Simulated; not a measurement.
PBE against CCSD(T) for TeCl. Each level is taken at its own relaxed geometries (where no basis is named, def2-TZVP with def2 ECPs; correlated levels with the program's default frozen cores; DFT functionals carry a dispersion term only where D3 is named).

The structure compared is the lowest at CCSD(T) among those that both levels reach and that pass the checks made (modes over 15 cm⁻¹, clear bonding, no singlet with degenerate open orbitals and, where defined, T1 under 0.022 for singlets or 0.03 for open shells and <S²> within 0.1 of the pure value). Its geometry at CCSD(T):

```xyz
2

Te    -0.6808    -0.6819    -0.6508
Cl     0.6808     0.6819     0.6508
```
Charge 0, spin multiplicity 2.

| quantity | PBE | r2SCAN | B3LYP (VWN5) | PBE0 | CCSD(T) |
|---|---|---|---|---|---|
| quartet above doublet (kcal/mol) | … | 25.3 | 28.4 | 28.5 | 29.4 |
| mean Cl–Te bond of the doublet (Å) | … | 2.321 | 2.341 | 2.311 | 2.325 |
| highest mode of the doublet (cm⁻¹) | … | 385 | 373 | 394 | 384 |

Q: Estimate the withheld PBE values from the levels shown.

A: 
- quartet above doublet (kcal/mol), PBE: 26.3
- mean Cl–Te bond of the doublet (Å), PBE: 2.336
- highest mode of the doublet (cm⁻¹), PBE: 374

PBE − CCSD(T): quartet above doublet (kcal/mol) -3.1; mean Cl–Te bond of the doublet (Å) +0.010; highest mode of the doublet (cm⁻¹) -10.

Energy differences are electronic, without zero-point terms. Open shells are unrestricted. CCSD(T) started from a stationary point reached with PBE0/def2-TZVP with def2 ECPs. The multiplicity alone is fixed; the levels may sit in different spatial states. 

CCSD(T) is a level with limits of its own, so these are differences from it and not errors. Differences are taken before rounding.
Like structures have the same bonds, angles within 12° and torsions within 30°; open shells and d-metal species must also agree within 0.045 Å and 12 % in the top mode, and such a diatomic may not be both longer by over 0.015 Å and stiffer by over 3 % at one level, to screen out the grossest mismatches of electronic state.
Spin–orbit coupling is left out, which matters for heavy atoms.
CCSD(T): Frozen orbitals beyond the core potentials: 9.
Bonds are judged by distance (1.2 times the sum of covalent radii, 1.32 for bridging hydrogen, 1.5 where pieces are held stiffly; atoms across a flat four-ring of two O, N, S or halogen bridges, and doubly bridged s-block atoms, are not joined).
